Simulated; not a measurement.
Total energies of RuCO tetrabenzoporphyrin (C₃₇H₂₀N₄ORu) from the program at PBE0-D4/def2-SVP, gas phase (1 Eh = 27.2114 eV = 2625.5 kJ/mol). The reference geometry is relaxed at PBE-D4/def2-SVP.

| state | geometry | energy (Eh) |
| --- | --- | --- |
| charge 0 singlet | reference | -1808.25629 |
| charge 1 doublet | reference | -1808.03011 |
| charge -1 doublet | reference | -1808.31060 |
| charge 0 triplet | relaxed at PBE-D4/def2-SVP | -1808.19484 |
| free C atom (triplet) | – | -37.76066 |
| free N atom (quartet) | – | -54.47898 |
| free H atom (doublet) | – | -0.50029 |
| free Ru atom (quintet) | – | -94.77040 |
| free O atom (triplet) | – | -74.92490 |

In the def2 sets Ru takes a core potential; there is no spin–orbit coupling. Single mean-field runs in def2-SVP are fitted with def2-universal-jkfit.

**Question.** Work out the vertical ionisation energy to the doublet.

**Answer.** E(charge 1 doublet) − E(charge 0 singlet) = -1808.03011 − (-1808.25629) = 0.22618 Eh = 6.15 eV. For comparison, −ε of the highest occupied level is 5.19 eV at this level, 0.96 eV less.

**Question.** Work out the vertical electron affinity, to the doublet.

**Answer.** E(charge 0 singlet) − E(charge -1 doublet) = -1808.25629 − (-1808.31060) = 0.05431 Eh = 1.48 eV. The basis lacks diffuse functions, which makes affinities too small.

**Question.** Give the fundamental gap IE − EA, the Mulliken electronegativity (IE + EA)/2 and the hardness (IE − EA)/2.

**Answer.** From the values in Eh: IE − EA = 0.22618 − 0.05431 = 0.17187 Eh = 4.68 eV; (IE + EA)/2 = 3.82 eV; (IE − EA)/2 = 2.34 eV. The HOMO–LUMO gap of the same run is 2.81 eV, 1.87 eV smaller than the fundamental gap.

**Question.** Which of the charge 0 states is lowest, and how far above it are the others?

**Answer.** The singlet. triplet: -1808.19484 − (-1808.25629) = 0.06145 Eh = 161.3 kJ/mol. A quintet, which d6 allows, wasn't run and may lie lower.

**Question.** What is the binding energy per atom against free atoms?

**Answer.** Atoms: 37 × (-37.76066) + 4 × (-54.47898) + 20 × (-0.50029) + 1 × (-94.77040) + 1 × (-74.92490) = -1794.76144 Eh. Binding: -1794.76144 − (-1808.25629) = 13.49485 Eh = 367.21 eV, or 5.83 eV for each of 63 atoms (no zero-point energy, no counterpoise term).

The restricted singlet is unstable towards broken spin symmetry in Hartree–Fock (as tested in another run); at PBE0-D4/def2-SVP this wasn't settled.

Cost: 4 timed runs behind this (PBE0-D4/def2-SVP single point; inputs of 63 atoms) took 8 to 52 s of wall time each, on one NVIDIA H100 GPU, with 5 threads of AMD EPYC 7R13. Launch command: `dft run in.yaml --threads 5 --pin off --events-out ev --progress --plain --max-ram 66560MiB --backend cuda --devices 0, --max-vram 37GiB`. The hosts and some GPUs were shared with other jobs. The program was a development build.
